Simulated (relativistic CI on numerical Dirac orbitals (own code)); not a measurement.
Method of calculation: Dirac-Coulomb-Breit CI, orbitals from a KLI potential per configuration, model QED, unscaled Slater integrals (own radial code, finite nucleus).

CI space (outside the closed core [Ar] 3d10): 4s2.4p6.4d10.4f, 4s2.4p6.4d9.4f2, 4s2.4p5.4d10.4f2, 4s2.4p6.4d10.5s, 4s2.4p6.4d10.5p, 4s.4p6.4d10.4f2, 4s2.4p6.4d9.4f.5s, 4s2.4p6.4d10.5d, 4s2.4p6.4d9.4f.5p, 4s2.4p6.4d10.5f, 4s2.4p6.4d10.5g, 4s2.4p5.4d10.4f.5s, 4s2.4p6.4d10.6s, 4s2.4p6.4d9.4f.5f, 4s2.4p6.4d10.6p, 4s2.4p6.4d10.6d, 4s2.4p6.4d10.6f, 4s.4p6.4d10.5s2, 4s2.4p6.4d10.7s, 4s2.4p6.4d10.7d, 4s.4p6.4d10.4f.5p, 4s2.4p6.4d10.8s. Double excitations out of closed p, d and f shells are left out; levels of such configurations are missing from the list, as are those of other unlisted configurations, and high levels can miss mixing partners.

At this charge energies of transitions that change n are usually good to better than 1 %, and those within a shell (Δn = 0) to a few per cent.

Outline of the computed level scheme of Cn LXVI. Lowest level of each configuration: 4s2.4p6.4d10.4f 2F°_5/2 at 0.000 eV; 4s2.4p6.4d9.4f2 4F_5/2 at 384.303 eV.

Some strong electric-dipole decays among the lowest 45 levels: 4s2.4p6.4d9.4f2 2D_3/2 → 4s2.4p6.4d10.4f 2F°_5/2 (2.4e+12 s⁻¹); 4s2.4p6.4d9.4f2 4G_5/2 → 4s2.4p6.4d10.4f 2F°_5/2 (1.8e+12 s⁻¹); 4s2.4p6.4d9.4f2 4P_3/2 → 4s2.4p6.4d10.4f 2F°_5/2 (1.8e+10 s⁻¹); 4s2.4p6.4d9.4f2 4F_5/2 → 4s2.4p6.4d10.4f 2F°_5/2 (1.8e+10 s⁻¹); 4s2.4p6.4d9.4f2 4G_9/2 → 4s2.4p6.4d10.4f 2F°_7/2 (1.8e+10 s⁻¹); 4s2.4p6.4d9.4f2 2D_5/2 → 4s2.4p6.4d10.4f 2F°_5/2 (1.7e+10 s⁻¹); 4s2.4p6.4d9.4f2 4F_3/2 → 4s2.4p6.4d10.4f 2F°_5/2 (1.2e+10 s⁻¹); 4s2.4p6.4d9.4f2 4G_7/2 → 4s2.4p6.4d10.4f 2F°_5/2 (1.0e+10 s⁻¹).

LS names give the leading component of a level, which can be under half, so a name can repeat, a term be missing and a line seem to break the LS rules.

The calculation behind this took 2.1 s on one thread of Arm Neoverse V1. The host was shared with other jobs.
